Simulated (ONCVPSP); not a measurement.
# thulium ONCV: all-electron and pseudo phase curves

thulium (Tm), optimised norm-conserving Vanderbilt (ONCV), made with ONCVPSP 4.0.1 (PW91, scalar-relativistic). Core [Kr] 4d10 4f13, reference 5s2 5p6 6s1 6p1. Waves: 5s+6s: rc 1.70 bohr, ncon 4, nbas 8, qcut 5.5 1/bohr, 2 projectors; 5p+6p: rc 2.05 bohr, ncon 4, nbas 8, qcut 6.1 1/bohr, 2 projectors; d scattering state at 0.22 Ha: rc 1.95 bohr, ncon 4, nbas 7, qcut 5.7 1/bohr, 2 projectors, debl 2 Ha. Local part: polynomial inside 1.35 bohr (lpopt 5, dvloc0 0 Ha). Core correction: polynomial model core, fcfact 0.25.

In the d channel the program set the typed energies aside and used 0.050, 2.050 Ha.

The phase is arctan(r·R′/R) of the radial function R(r), unwrapped; energies in Ha, scanned from -4 to 5 Ha. A pole is an energy at which the radial function vanishes at the test radius. The pseudo phase is shifted by a multiple of π to meet the all-electron one at the reference energy, and phase errors are pseudo minus all-electron; the curves can meet again beyond the range given. Levels narrower than the energy grid can be missing from the lists of poles.

```
channel  radius (bohr)  reference energy (Ha)  poles, all-electron  poles, pseudo  unbroken range about the reference energy with phases within 0.05 rad  phase error 1 Ha above the reference energy (rad)
      s           1.73                  -0.18                -1.24    -1.24, 4.80                                                              below 4.0                                             -0.000
      p           2.08                  -0.07                -0.56    -0.56, 5.00                                                        the whole range                                             -0.001
      d           1.98                   0.05                 1.49           1.49                                                        the whole range                                             -0.000
```

Phases in the s channel:

```
E (Ha)  all-electron  pseudo
 -3.98         1.125   1.124
 -3.50         0.969   0.969
 -3.02         0.552   0.552
 -2.54        -0.580  -0.580
 -2.06        -1.258  -1.258
 -1.58        -1.485  -1.485
 -1.10        -1.599  -1.599
 -0.62        -1.679  -1.679
 -0.14        -1.750  -1.750
  0.34        -1.826  -1.826
  0.82        -1.927  -1.927
  1.30        -2.083  -2.085
  1.78        -2.381  -2.389
  2.26        -2.994  -3.027
  2.74        -3.737  -3.785
  3.22        -4.143  -4.186
  3.70        -4.339  -4.383
  4.18        -4.448  -4.506
  4.66        -4.517  -4.636
```

Cost: the ONCVPSP run behind this took 5.3 s of wall time on one thread (processor not recorded).
